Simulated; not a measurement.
A set of 12 reactions (ligand exchange), with CCSD(T)/CBS values in kJ/mol:

| reaction | ΔE |
| --- | --- |
| `BCCN` + CH₃SH → `BSC` + `CCN` | -109.8 |
| `BS[SiH2]BC` + `OC=[Se]` → `CBOC=[Se]` + `BS[SiH3]` | -142.9 |
| `C[CH](C)[GaH2]` + `F[SiH2]N[SiH3]` → `F[SiH2][N]([SiH3])[GaH2]` + `CCC` | -93.4 |
| `B[CH2][GeH2][F]` + `NC[TeH]` → `BNC[TeH]` + `[CH3][GeH2][F]` | -142.7 |
| `CBC=O` + HCl → `CBCl` + `C=O` | -104.1 |
| `[NH2][GaH][SiH3]` + `OCO` → `OCO[SiH3]` + `[NH2][GaH2]` | -52.2 |
| `BO[SiH3]` + `[NH2][Sc]([OH])[O][SiH3]` → `[NH2][Sc]([O][SiH3])[O][SiH3]` + `BO` | -32.4 |
| `N[SiH2][Se][SiH3]` + `[OH][GeH3]` → `N[SiH2][O][GeH3]` + `[SiH3][SeH]` | -44.6 |
| `BC(N)=[Se]` + `N=C(O)[SiH3]` → `B/N=C(/O)[SiH3]` + `NC=[Se]` | -49.0 |
| `[SiH3][S][AlH][SH]` + `BN` → `BN[SiH3]` + `[SH][AlH][SH]` | 24.0 |
| `C=NC[SiH3]` + `OC(O)[SiH3]` → `OC([SiH3])O[SiH3]` + `C=NC` | -93.0 |
| `PBSP` + `C1N[SiH2]1` → `PN1C[SiH2]1` + `PBS` | 7.8 |

Isolated molecules relaxed with PBE0-D4/def2-TZVP; ΔE leaves out vibrations. CCSD(T)/CBS adds triple-zeta CCSD(T) − MP2 to the extrapolated MP2 energy (def2 sets, frozen cores). This one scheme is used for every species. Functionals use def2-TZVPP. B3LYP here is the variant with VWN-RPA as its local correlation; programs differ in this. Elements past krypton have def2 core potentials. For Ga, Ge, Sc, Se, Te outer-core shells are correlated without core-valence functions, which leaves a few kJ/mol of doubt a bond. Scalar relativity is left out up to krypton. One conformer a species, not always the lowest. Close contacts that the SMILES don't draw, and that count in the energies: Se···B 2.27 Å in `BC(N)=[Se]`.

**Question.** Give the mean, mean absolute and largest difference (level minus CCSD(T)/CBS, kJ/mol) for: PBE-D4, B3LYP-D4, ωB97M-V, B2PLYP, PBE0, B3LYP, HF/def2-TZVPP, MP2/def2-TZVPP, SCS-MP2/def2-TZVPP, CCSD/def2-TZVPP, SCS-MP2/def2-QZVPP, HF/CBS(def2), MP2/CBS(def2), CCSD/CBS(def2). (Best estimate.)

**Answer.** Computed: 
```tsv
level	mean	mean absolute	largest
PBE-D4	7.1	9.0	18.9
B3LYP-D4	-2.1	3.1	-13.6
ωB97M-V	-0.3	1.8	-5.0
B2PLYP	-3.8	4.1	-10.2
PBE0	4.6	5.2	12.2
B3LYP	-2.8	4.2	-16.4
HF/def2-TZVPP	-10.6	13.6	-25.6
MP2/def2-TZVPP	-2.9	3.4	-8.4
SCS-MP2/def2-TZVPP	-4.9	5.1	-12.4
CCSD/def2-TZVPP	-2.8	3.4	-9.0
SCS-MP2/def2-QZVPP	-4.1	4.4	-12.8
HF/CBS(def2)	-11.4	14.5	-28.7
MP2/CBS(def2)	-0.9	2.8	-6.9
CCSD/CBS(def2)	-0.8	2.1	4.1
```

The largest T1 diagnostic in the set is 0.018, for `BC(N)=[Se]` (customary mark 0.02).

CCSD(T)/CBS is a level of theory with its own doubt, and the functionals carry their triple-zeta basis error, so these figures describe this set and don't rank the functionals.

Wall times of runs on species here (2 to 14 atoms): PBE-D4/def2-TZVPP single point (48 runs), 0.25 to 9.6 s each on 2 to 4 threads, plus one NVIDIA H100 GPU for 3 of the runs; B97M-V/def2-TZVPP single point (39 runs), 0.7 to 18 s each on 2 to 4 threads, plus one NVIDIA H100 GPU for 2 of the runs; MP2/def2-QZVPP single point (38 runs), 4.1 to 50 s each on 2 to 4 threads, plus one NVIDIA H100 GPU for 3 of the runs; PBE0-D4/def2-TZVP vibrational analysis (39 runs), 1.5 s to 5.1 min each on 2 to 4 threads, plus one NVIDIA H100 GPU for 3 of the runs. They ran on various AMD EPYC, Arm Neoverse and Intel Xeon processors (where recorded). Some hosts and some GPUs were shared with other jobs. The program was a development build.
